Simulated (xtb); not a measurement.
BeCl₂, charge +1, quartet, at a GFN2-xTB geometry of the parent state (such geometries of metal compounds can be far from the true shape) (a state made from the parent by changing its charge; the spin is typed, not shown lowest).

The xtb input:
```
$ xtb mol.xyz --gfn 0 --chrg 1 --uhf 3 --json

# file mol.xyz
3

Be     0.00000000     0.00000000     0.00000000
Cl    -0.00000000    -0.00000000    -1.79157820
Cl     0.00000000     0.00000000     1.79157820
```

Q: What does this run give for the total energy, partial charges in atom order?

A: 
- total energy = -7.2748 Eh
- partial charges in atom order = Be1 0.53, Cl2 0.24, Cl3 0.24
